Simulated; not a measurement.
Reactions of ClHMgS (`[SH][Mg][Cl]`).

Calculated with an electronic-structure code (gas phase, PBE0-D4/def2-TZVP geometries, no zero-point term in ΔE). CCSD(T)/CBS adds triple-zeta CCSD(T) − MP2 to the extrapolated MP2 energy (def2 sets, frozen cores). This one scheme is used for every species, atoms too. DFT in def2-TZVPP. No spin–orbit coupling; open shells (•) take unrestricted orbitals. Spin–orbit coupling would lower the free atoms: a little for Cl. For Mg outer-core shells are correlated without core-valence functions, so the limit isn't a true one: a few kJ/mol of doubt a bond, and 10 to 20 or more in all where bonds break to atoms. Scalar relativity is left out up to krypton. One conformer a species, not always the lowest.

```json
{"reaction": "`[SH][Mg][Cl]` → `[Mg][Cl]`• + `[SH]`•", "B2PLYP (kJ/mol)": "338", "ωB97X-V (kJ/mol)": "354", "CCSD(T)/CBS(def2) (kJ/mol)": "367"}
{"reaction": "`[SH][Mg][Cl]` + NH₃ → `[NH2][Mg][Cl]` + H₂S", "B2PLYP (kJ/mol)": "72", "ωB97X-V (kJ/mol)": "74", "CCSD(T)/CBS(def2) (kJ/mol)": "74"}
{"reaction": "`[SH][Mg][Cl]` → Cl• + `[Mg][SH]`•", "B2PLYP (kJ/mol)": "456", "ωB97X-V (kJ/mol)": "473", "CCSD(T)/CBS(def2) (kJ/mol)": "485"}
{"reaction": "`[SH][Mg][Cl]` + silanol → `[SiH3][O][Mg][Cl]` + H₂S", "B2PLYP (kJ/mol)": "-24", "ωB97X-V (kJ/mol)": "-21", "CCSD(T)/CBS(def2) (kJ/mol)": "-26"}
{"reaction": "`[SH][Mg][Cl]` + `C[O][Zn][F]` → `C[O][Mg][SH]` + `[F][Zn][Cl]`", "B2PLYP (kJ/mol)": "-18", "ωB97X-V (kJ/mol)": "-19", "CCSD(T)/CBS(def2) (kJ/mol)": "-25"}
{"reaction": "`[SH][Mg][Cl]` + CH₃SH → `C[S][Mg][Cl]` + H₂S", "B2PLYP (kJ/mol)": "19", "ωB97X-V (kJ/mol)": "19", "CCSD(T)/CBS(def2) (kJ/mol)": "18"}
{"reaction": "`[SH][Mg][Cl]` + silanol → `[SiH3][O][Mg][SH]` + HCl", "B2PLYP (kJ/mol)": "44", "ωB97X-V (kJ/mol)": "48", "CCSD(T)/CBS(def2) (kJ/mol)": "40"}
{"reaction": "`[SH][Mg][Cl]` + H₂S → `[SH][Mg][SH]` + HCl", "B2PLYP (kJ/mol)": "68", "ωB97X-V (kJ/mol)": "69", "CCSD(T)/CBS(def2) (kJ/mol)": "66"}
{"reaction": "`[SH][Mg][Cl]` + dimethylamine → `C[N](C)[Mg][SH]` + HCl", "B2PLYP (kJ/mol)": "156", "ωB97X-V (kJ/mol)": "160", "CCSD(T)/CBS(def2) (kJ/mol)": "152"}
{"reaction": "`[SH][Mg][Cl]` + H₂O → `[OH][Mg][Cl]` + H₂S", "B2PLYP (kJ/mol)": "10", "ωB97X-V (kJ/mol)": "11", "CCSD(T)/CBS(def2) (kJ/mol)": "14"}
```

Largest T1 diagnostic: 0.017, for `C[O][Zn][F]`.

Wall-clock times of runs on species here (2 to 12 atoms): PBE0-D4/def2-TZVPP single point (21 runs), 0.2 to 9.6 s each; wB97X-V/def2-TZVPP single point (21 runs), 0.45 s to 1.7 min each; CCSD(T)/def2-TZVPP single point (19 runs), 0.25 s to 3.3 min each; PBE0-D4/def2-TZVP relaxation (21 runs), 0.6 s to 6.3 min each; PBE0-D4/def2-TZVP vibrational analysis (20 runs), 0.8 s to 2.8 min each. They ran on 2 to 4 threads of various AMD EPYC, Arm Neoverse and Intel Xeon processors (where recorded). Some hosts were shared, so the times are rough. The program was a development build.
